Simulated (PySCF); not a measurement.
## C$_{7}$H$_{9}$N$_{3}$: full NMR table

| Item | Value |
| --- | --- |
| Formula | C7H9N3 |
| SMILES | C#CCn1nnc(C)c1C |
| InChI | InChI=1S/C7H9N3/c1-4-5-10-7(3)6(2)8-9-10/h1H,5H2,2-3H3 |
| Point group of the computed structure | C1 |
| Degrees of unsaturation | 5 |
| Carbon signals | 7 |
| Proton signals | 4 |

Numbering as in the mapped SMILES `[CH:1]#[C:2][CH2:3][n:4]1[n:5][n:6][c:7]([CH3:8])[c:9]1[CH3:10]` (H(Xn): hydrogen on atom n).

PySCF 2.14.0 with density-fitted response routines calculation with PBE0/pcSseg-1 with gauge-including orbitals and geometry from GFN2-xTB; single conformer, averaged over atoms made equivalent by symmetry, fast rotation or ring inversion, non-relativistic Hamiltonian, isolated molecule.

Chemical shifts δ = σref − σ; TMS for 1H (σref 31.72) and 13C (σref 186.93); 15N (σref 267.73) against NH3, all at this level.

```tsv
carbon	δC, type	δH (multiplicity)	HMBC from (2–3 bonds)	span of the C tensor (ppm)
C1	81.4, CH	1.83 (t)	H(C3)	211
C2	82.6, C	–	H(C3), H(C1)	289
C3	39.4, CH2	5.13 (d)	H(C1)	43
C7	145.3, C	–	H(C10), H(C8)	139
C8	12.8, CH3	2.53 (s)	–	25
C9	135.7, C	–	H(C3), H(C10), H(C8)	158
C10	10.3, CH3	2.57 (s)	–	19
```

Other nuclei:
```json
{"atoms": "N5", "nucleus": "15N", "environment": "pyridine-type nitrogen of an azole", "δ (ppm)": "397.3", "σ (ppm)": "-129.5"}
{"atoms": "N6", "nucleus": "15N", "environment": "pyridine-type nitrogen of an azole", "δ (ppm)": "386.2", "σ (ppm)": "-118.5"}
{"atoms": "N4", "nucleus": "15N", "environment": "pyrrole-type ring nitrogen", "δ (ppm)": "263.6", "σ (ppm)": "4.1"}
```

- Carbon types of the structure: 3 × C, 1 × CH, 1 × CH2, 2 × CH3, which accounts for all hydrogens.
- δC 145.3, 135.7: substituted aromatic carbon next to a ring nitrogen.
- δC 82.6: alkyne carbon; the triple bond shields along its axis, which puts it between sp3 and sp2 carbons.
- δC 81.4: terminal alkyne carbon; the triple bond shields along its axis, which puts it between sp3 and sp2 carbons.
- δC 12.8, 10.3: methyl carbon on an aromatic ring; aliphatic region, no heteroatom directly attached.
- δH 2.57, 2.53: hydrogen on a methyl carbon on an aromatic ring; benzylic-type position, deshielded by the ring.

Shifts are as computed. Against solution values, carbons near 30 ppm lie about +3 ppm off and those near 130 ppm about +5 ppm. Of 1211 compounds with measured shifts, 218 miss one by over three times the rms of a fit or turn the order of signals round; such compounds aren't used in these exercises. Experimental scales use liquid or dissolved standards, which lie at an offset from isolated NH3 (liquid NH3: subtract about 20 ppm). Unscaled 15N shifts of sp2 nitrogen come out 20 to 40 ppm too high even then. Multiplicities follow the n + 1 count of equivalent neighbours, as no J values were calculated; m marks all less simple cases, F and P coupling included.

Run time: the PBE0/pcSseg-1 NMR shielding run behind this (19 atoms in its input) needed 2 min on one thread (processor not recorded).
